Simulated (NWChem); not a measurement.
GaPH6O2; SMILES of its parts P.[OH][GaH][OH]

```xyz
10

Ga    -0.0905    -0.6893     0.3726
H     -0.0155    -0.8235     1.9266
O      1.1158    -1.3986    -0.7640
H      1.8695    -1.8101    -0.3314
O     -1.6776    -0.4118    -0.4477
H     -1.6661    -0.7375    -1.3541
P      0.2226     1.9152    -0.0726
H     -0.8983     2.6635     0.3677
H      0.0887     2.1638    -1.4619
H      1.2254     2.8880     0.2011
```
Atoms are numbered in this order, from 1.

All runs: NWChem. Pople sets run with spherical d functions. The geometry was optimised at PBE0/def2-SVP. GIAO values for the isolated, static molecule; σ is the absolute isotropic shielding, δ = σ(reference) − σ with the isolated reference molecule computed at the same levels (1H: tetramethylsilane, 17O: water).

```
level               σ Ga1 (ppm)  δ H2 (ppm)  δ O3 (ppm)  δ H4 (ppm)  δ O5 (ppm)  δ H6 (ppm)  δ H8 (rotor mean) (ppm)
------------------  -----------  ----------  ----------  ----------  ----------  ----------  -----------------------
B3LYP/6-311G**           1460.9        5.31        52.4        0.80        47.2        0.35                     3.06
BHandHLYP/pcSseg-1          ___         ___         ___         ___         ___         ___                     3.04
PBE0/pcSseg-1            1478.2        4.94        39.7        0.87        44.4        0.57                     3.07
```

What belongs in the gaps?


- BHandHLYP/pcSseg-1, σ Ga1 (ppm): 1546.6
- BHandHLYP/pcSseg-1, δ H2 (ppm): 4.61
- BHandHLYP/pcSseg-1, δ O3 (ppm): 27.0
- BHandHLYP/pcSseg-1, δ H4 (ppm): 0.76
- BHandHLYP/pcSseg-1, δ O5 (ppm): 30.7
- BHandHLYP/pcSseg-1, δ H6 (ppm): 0.51
